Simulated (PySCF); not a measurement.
# Correlation energy of Fr⁷⁴⁺ (francium, charge +74)

Starting occupation: [Ne] 3s2 3p1, 3p1/2 with m_j = +1/2. Calculation: PySCF 2.14, in an even-tempered Gaussian basis (17 s from 28 bohr⁻², ratio 2.4; 14 p from 37 bohr⁻², ratio 2.4; 4 d from 120 bohr⁻², ratio 2.6; 4 f from 180 bohr⁻², ratio 2.6); X2C-1e with screened-nucleus spin-orbit coupling, Gaussian nucleus. Frozen: 1s2; 11 electrons correlated; the 44 highest virtual spinors left out.

MP2 pair energies summed by pair of shells (mhartree):

```
       pair   energy  share (%)
2p1/2-2p3/2  -101.77       19.7
2p3/2-2p3/2  -101.48       19.6
3s1/2-3s1/2   -50.52        9.8
2p3/2-3s1/2   -47.36        9.2
2p3/2-2s1/2   -46.24        8.9
3p1/2-3s1/2   -41.80        8.1
2p1/2-2s1/2   -24.81        4.8
2p3/2-3p1/2   -24.14        4.7
2p1/2-2p1/2   -24.05        4.7
2p1/2-3s1/2   -17.64        3.4
2s1/2-2s1/2   -12.91        2.5
2s1/2-3s1/2    -9.88        1.9
2p1/2-3p1/2    -8.34        1.6
2s1/2-3p1/2    -6.25        1.2
```

Total MP2 correlation energy: -517.19 mhartree.

At this charge the one-electron X2C treatment keeps the bare 1/r₁₂, with no two-electron picture change or Breit term. The effect here is smaller than on the frozen 1s shell.
